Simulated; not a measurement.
Problem. Isoelectronic series with 58 electrons, each ion in its NIST ground configuration. Calculated with a radial shooting solver on a logarithmic mesh with Libxc functionals: non-relativistic Kohn-Sham, BLYP, spin-polarised, spherical densities, point nucleus; open shells are filled with parallel spins first (spin-orbit coupling, left out, can overturn this in heavy ions). Total energies (hartree) and orbital eigenvalues (eV) (* marks an orbital that is empty in some or all of the ions):

| ion | configuration | E (hartree) | 4f down* | 4f up | 5p down* | 5p up* | 5s down* |
|---|---|---|---|---|---|---|---|
| Ce | [Xe] 4f1 5d1 6s2 | -8569.9094 | -8.2091 | -9.0261 | -22.3780 | -23.0882 | -36.4977 |
| Dy8+ | [Kr] 4d10 4f8 5s2 5p2 | -11627.9045 | -126.9718 | -133.2521 | -126.9827 | -131.5674 | -148.1253 |
| W16+ | [Kr] 4d10 4f11 5s1 | -15201.8453 | -380.4973 | -384.7298 | -320.8481 | -324.1419 | -352.3713 |
| Pb24+ | [Kr] 4d10 4f12 | -19288.7119 | -759.8067 | -762.9636 | -592.7665 | -593.9759 | -635.3961 |
| Th32+ | [Kr] 4d10 4f12 | -23881.0099 | -1265.456 | -1269.290 | -940.2989 | -941.6387 | -994.4043 |

Estimate the row of Cf40+ ([Kr] 4d10 4f12).

Solution. E (hartree) -28978.6815; 4f down* -1883.940; 4f up -1888.431; 5p down* -1359.285; 5p up* -1360.762; 5s down* -1424.912.

Timing: 6 timed runs behind this took 0.12 to 0.18 s of wall time each (median 0.14 s), on one thread (processor not recorded).
